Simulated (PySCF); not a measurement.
PySCF input (M06-2X/def2-TZVPD):

```python
from pyscf import gto, scf, dft

mol = gto.M(
    atom='''
    Ga   -0.00000000   -0.00000000   -1.27263610
    Br    0.00000000    0.00000000    1.12719198
    ''',
    basis='def2-tzvpd',
    charge=-1,
    spin=1,
    symmetry='C2v',
    verbose=4,
)

mf = dft.UKS(mol, xc='m062x').density_fit(auxbasis='def2-universal-jkfit')
mf.grids.level = 4
mf.conv_tol = 1e-9
mf.max_cycle = 100
mf.max_memory = 1500
mf.kernel()
if not mf.converged:
    mf = mf.newton()
    mf.kernel(mf.make_rdm1())
mf.analyze()
```

End of the output:

```
Extra cycle  E= -4499.11680187965  delta_E= -3.91e-11  |g|= 2.25e-06  |ddm|= 1.97e-05
converged SCF energy = -4499.11680187965  <S^2> = 0.75807718  2S+1 = 2.0080609
**** SCF Summaries ****
Total Energy =                       -4499.116801879647028
Nuclear Repulsion Energy =             239.249335664161435
One-electron Energy =                -6759.149629064633700
Two-electron Energy =                 2020.783491520825010
Two-electron Coulomb Energy =         2187.482335968521511
DFT Exchange-Correlation Energy =     -166.698844447696388
HOMO-LUMO gap [eV] =                     2.162246893602118
Wave-function symmetry = B1
alpha occupancy for each irrep:     A1   A2   B1   B2
                                    17    2    8    7
beta  occupancy for each irrep:     A1   A2   B1   B2
                                    17    2    7    7
**** MO energy ****
alpha MO #1 (A1 #1), energy= -485.160940913932 occ= 1
alpha MO #2 (A1 #2), energy= -374.545008658754 occ= 1
alpha MO #3 (A1 #3), energy= -63.1464046803971 occ= 1
alpha MO #4 (A1 #4), energy= -56.9645456893917 occ= 1
alpha MO #5 (B2 #1), energy= -56.9642046856672 occ= 1
alpha MO #6 (B1 #1), energy= -56.9641085499759 occ= 1
alpha MO #7 (A1 #5), energy= -46.4203115741063 occ= 1
alpha MO #8 (B2 #2), energy= -41.1744825288788 occ= 1
alpha MO #9 (B1 #2), energy= -41.1739639271917 occ= 1
alpha MO #10 (A1 #6), energy= -41.1731898941558 occ= 1
alpha MO #11 (A1 #7), energy= -8.81219375676025 occ= 1
alpha MO #12 (A1 #8), energy= -6.63179865055605 occ= 1
alpha MO #13 (B2 #3), energy= -6.63023960794623 occ= 1
alpha MO #14 (B1 #3), energy= -6.62958322637783 occ= 1
alpha MO #15 (A1 #9), energy= -5.54815816035297 occ= 1
alpha MO #16 (B2 #4), energy= -3.8211943039262 occ= 1
alpha MO #17 (B1 #4), energy= -3.81757164949027 occ= 1
alpha MO #18 (A1 #10), energy= -3.81754387334937 occ= 1
alpha MO #19 (A1 #11), energy= -2.6656662842765 occ= 1
alpha MO #20 (B2 #5), energy= -2.66518918126184 occ= 1
alpha MO #21 (B1 #5), energy= -2.66442607645573 occ= 1
alpha MO #22 (A2 #1), energy= -2.66296710875973 occ= 1
alpha MO #23 (A1 #12), energy= -2.66288401213102 occ= 1
alpha MO #24 (A1 #13), energy= -0.787962556653697 occ= 1
alpha MO #25 (B2 #6), energy= -0.785407760501342 occ= 1
alpha MO #26 (A2 #2), energy= -0.783559899343118 occ= 1
alpha MO #27 (A1 #14), energy= -0.782034931060897 occ= 1
alpha MO #28 (B1 #6), energy= -0.780251397470566 occ= 1
alpha MO #29 (A1 #15), energy= -0.641663646473331 occ= 1
alpha MO #30 (A1 #16), energy= -0.257520558592777 occ= 1
alpha MO #31 (B1 #7), energy= -0.170422069176614 occ= 1
alpha MO #32 (B2 #7), energy= -0.168946554075942 occ= 1
alpha MO #33 (A1 #17), energy= -0.106363342082121 occ= 1
alpha MO #34 (B1 #8), energy= 0.0323819012004405 occ= 1
alpha MO #35 (A1 #18), energy= 0.12958620245791 occ= 0
alpha MO #36 (B2 #8), energy= 0.136801410396805 occ= 0
alpha MO #37 (A1 #19), energy= 0.167151071283167 occ= 0
alpha MO #38 (B2 #9), energy= 0.170102210489066 occ= 0
alpha MO #39 (B1 #9), energy= 0.178191048328422 occ= 0
alpha MO #40 (A1 #20), energy= 0.194712520298837 occ= 0
alpha MO #41 (A1 #21), energy= 0.222113742239227 occ= 0
alpha MO #42 (A2 #3), energy= 0.226642614068789 occ= 0
alpha MO #43 (B2 #10), energy= 0.246373200763649 occ= 0
alpha MO #44 (B1 #10), energy= 0.246946097268724 occ= 0
alpha MO #45 (A1 #22), energy= 0.282481644100443 occ= 0
alpha MO #46 (A1 #23), energy= 0.299522590780444 occ= 0
alpha MO #47 (A1 #24), energy= 0.33480359407472 occ= 0
alpha MO #48 (A2 #4), energy= 0.336247886430717 occ= 0
alpha MO #49 (A1 #25), energy= 0.33679809065412 occ= 0
alpha MO #50 (B2 #11), energy= 0.358967318961011 occ= 0
alpha MO #51 (B1 #11), energy= 0.359612876429049 occ= 0
alpha MO #52 (A1 #26), energy= 0.460694874337894 occ= 0
alpha MO #53 (A2 #5), energy= 0.463989792792815 occ= 0
alpha MO #54 (B1 #12), energy= 0.478600792609605 occ= 0
alpha MO #55 (B2 #12), energy= 0.492221183851605 occ= 0
alpha MO #56 (A1 #27), energy= 0.495495031228288 occ= 0
alpha MO #57 (B2 #13), energy= 0.500985769195368 occ= 0
alpha MO #58 (B1 #13), energy= 0.50435002081991 occ= 0
alpha MO #59 (A1 #28), energy= 0.537553951483844 occ= 0
alpha MO #60 (B2 #14), energy= 0.597031545317314 occ= 0
alpha MO #61 (B1 #14), energy= 0.600499320786273 occ= 0
alpha MO #62 (A1 #29), energy= 0.618010650654932 occ= 0
alpha MO #63 (A1 #30), energy= 0.683816081905592 occ= 0
alpha MO #64 (A2 #6), energy= 0.684221710013303 occ= 0
alpha MO #65 (A1 #31), energy= 0.704633979548668 occ= 0
alpha MO #66 (B2 #15), energy= 0.705042915595559 occ= 0
alpha MO #67 (B1 #15), energy= 0.706175859465123 occ= 0
alpha MO #68 (A1 #32), energy= 0.818548889774652 occ= 0
alpha MO #69 (A1 #33), energy= 1.0789902387206 occ= 0
alpha MO #70 (A2 #7), energy= 1.08117257140664 occ= 0
alpha MO #71 (B1 #16), energy= 1.09410004570817 occ= 0
alpha MO #72 (B2 #16), energy= 1.09906071992209 occ= 0
alpha MO #73 (B1 #17), energy= 1.11352806437046 occ= 0
alpha MO #74 (A1 #34), energy= 1.116290178291 occ= 0
alpha MO #75 (B2 #17), energy= 1.1180127633888 occ= 0
alpha MO #76 (A2 #8), energy= 1.13120113359555 occ= 0
alpha MO #77 (A1 #35), energy= 1.1348053769237 occ= 0
alpha MO #78 (A1 #36), energy= 1.21316562350116 occ= 0
alpha MO #79 (B1 #18), energy= 1.25295512282641 occ= 0
alpha MO #80 (B2 #18), energy= 1.2578791546376 occ= 0
alpha MO #81 (A1 #37), energy= 1.35259971058568 occ= 0
alpha MO #82 (A1 #38), energy= 1.74556816723427 occ= 0
alpha MO #83 (A2 #9), energy= 1.74582936812878 occ= 0
alpha MO #84 (B2 #19), energy= 1.7488307114928 occ= 0
alpha MO #85 (B1 #19), energy= 1.74976169799611 occ= 0
alpha MO #86 (B1 #20), energy= 1.77071134434676 occ= 0
alpha MO #87 (B2 #20), energy= 1.7707305141026 occ= 0
alpha MO #88 (A1 #39), energy= 1.80453724527881 occ= 0
alpha MO #89 (A2 #10), energy= 1.80515696619271 occ= 0
alpha MO #90 (A1 #40), energy= 1.80593027197326 occ= 0
alpha MO #91 (B2 #21), energy= 1.91877996528934 occ= 0
alpha MO #92 (B1 #21), energy= 1.91961457303481 occ= 0
alpha MO #93 (A1 #41), energy= 2.00727727475594 occ= 0
alpha MO #94 (B2 #22), energy= 2.01922119427898 occ= 0
alpha MO #95 (B1 #22), energy= 2.02087496445467 occ= 0
alpha MO #96 (A1 #42), energy= 2.28428117950609 occ= 0
alpha MO #97 (A1 #43), energy= 2.54626611364788 occ= 0
alpha MO #98 (A2 #11), energy= 2.57063607854217 occ= 0
alpha MO #99 (B2 #23), energy= 2.63285605284335 occ= 0
alpha MO #100 (B1 #23), energy= 2.63994757501517 occ= 0
alpha MO #101 (A1 #44), energy= 2.66339967486493 occ= 0
alpha MO #102 (B2 #24), energy= 3.52560068251777 occ= 0
[...]
```
